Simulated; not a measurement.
Species: the radon ion Rn4+. Configuration: [Hg] 6p2. Method: scalar-relativistic Kohn-Sham, PBE, spin-unpolarised, spherical densities, finite nucleus; Fermi nuclear charge, rms radius 5.6915 fm; computed with a radial shooting solver on a logarithmic mesh with Libxc functionals.

Normalised radial functions P(r) = r R(r), r in bohr:

| r | 4d | 5d |
|---|---|---|
| 0.001421 | 0.0001 | 0.0000 |
| 0.00191 | 0.0002 | 0.0001 |
| 0.002568 | 0.0005 | 0.0002 |
| 0.003453 | 0.0011 | 0.0004 |
| 0.004642 | 0.0024 | 0.0010 |
| 0.006241 | 0.0052 | 0.0021 |
| 0.008391 | 0.0113 | 0.0045 |
| 0.01128 | 0.0241 | 0.0097 |
| 0.01517 | 0.0502 | 0.0202 |
| 0.02039 | 0.1014 | 0.0407 |
| 0.02742 | 0.1958 | 0.0785 |
| 0.03686 | 0.3547 | 0.1420 |
| 0.04956 | 0.5884 | 0.2345 |
| 0.06663 | 0.8624 | 0.3406 |
| 0.08958 | 1.0516 | 0.4071 |
| 0.1204 | 0.9352 | 0.3417 |
| 0.1619 | 0.3217 | 0.0719 |
| 0.2177 | -0.6856 | -0.3311 |
| 0.2927 | -1.5650 | -0.5877 |
| 0.3935 | -1.7508 | -0.3924 |
| 0.5291 | -1.2384 | 0.2373 |
| 0.7113 | -0.5617 | 0.8872 |
| 0.9564 | -0.1542 | 1.1139 |
| 1.286 | -0.0230 | 0.8663 |
| 1.729 | -0.0016 | 0.4519 |
| 2.324 | 0.0000 | 0.1531 |
| 3.125 | 0.0000 | 0.0302 |
| 4.201 | 0.0000 | 0.0029 |
| 5.648 | 0.0000 | 0.0001 |

4d: eigenvalue -563.32 eV, 1 radial node at r = 0.179 bohr, <r> = 0.399 bohr, 90 % of the charge inside 0.592 bohr. 5d: eigenvalue -89.435 eV, 2 radial nodes at r = 0.171, 0.480 bohr, <r> = 1.07 bohr, 90 % of the charge inside 1.57 bohr.

The calculation behind this took 0.35 s of wall time on one thread (processor not recorded).
